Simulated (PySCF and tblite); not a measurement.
Results of a calculation; reference values are marked as such.
Stationary points of C5H11NO at GFN2-xTB, in Å:

Structure A

```
 1 C     2.054   -0.433   -0.594
 2 N     0.651   -0.091   -0.652
 3 C     0.347    1.095    0.129
 4 C    -1.131    1.442   -0.045
 5 O    -1.960    0.378    0.359
 6 C    -1.660   -0.784   -0.377
 7 C    -0.195   -1.187   -0.212
 8 H     2.234   -1.301   -1.228
 9 H     2.395   -0.667    0.427
10 H     2.639    0.404   -0.973
11 H     0.559    0.938    1.202
12 H     0.961    1.923   -0.233
13 H    -1.405    2.297    0.575
14 H    -1.321    1.679   -1.103
15 H    -2.322   -1.566   -0.001
16 H    -1.864   -0.611   -1.444
17 H     0.015   -2.065   -0.827
18 H    -0.006   -1.443    0.847
```

Structure B

```
 1 C     1.979   -0.368   -0.580
 2 N     0.742   -0.212    0.118
 3 C     0.346    1.051    0.673
 4 C    -1.032    1.446    0.124
 5 O    -1.983    0.428    0.353
 6 C    -1.588   -0.785   -0.251
 7 C    -0.228   -1.254    0.289
 8 H     2.052   -1.384   -0.960
 9 H     2.840   -0.189    0.080
10 H     2.057    0.321   -1.431
11 H     0.277    0.981    1.772
12 H     1.082    1.813    0.416
13 H    -1.417    2.337    0.624
14 H    -0.953    1.640   -0.958
15 H    -2.374   -1.506   -0.022
16 H    -1.522   -0.650   -1.342
17 H     0.089   -2.154   -0.239
18 H    -0.346   -1.494    1.359
```

Structure C

```
 1 C     1.667   -0.343   -0.958
 2 N     0.870   -0.354    0.251
 3 C     0.403    0.957    0.671
 4 C    -0.797    1.453   -0.147
 5 O    -1.858    0.520   -0.114
 6 C    -1.441   -0.742   -0.593
 7 C    -0.253   -1.277    0.219
 8 H     2.035   -1.352   -1.137
 9 H     2.522    0.313   -0.798
10 H     1.135   -0.004   -1.858
11 H     0.099    0.870    1.720
12 H     1.226    1.670    0.602
13 H    -1.195    2.378    0.273
14 H    -0.495    1.636   -1.190
15 H    -2.304   -1.402   -0.496
16 H    -1.169   -0.665   -1.657
17 H     0.079   -2.234   -0.187
18 H    -0.577   -1.426    1.254
```

Level: BHandHLYP/pcSseg-1 + D3(BJ) on GFN2-xTB stationary points, with GFN2-xTB thermal terms.

Problem. Which structure is a saddle point, and along which motion?

Solution. B: one imaginary mode (246i cm⁻¹ at GFN2-xTB, mostly on N2, C1, H10), along the pyramidal inversion at N2.

Problem. Give their symmetry and energies above the lowest.

Solution. A Cs, 0.0 kcal/mol; B C1, 8.5 kcal/mol; C Cs, 4.2 kcal/mol.

Timing: the calculation behind this (18 atoms in its input) took 57 s on one thread of Arm Neoverse V2, with a peak memory of 0.97 GiB. The host was shared with other jobs, which can slow a run.
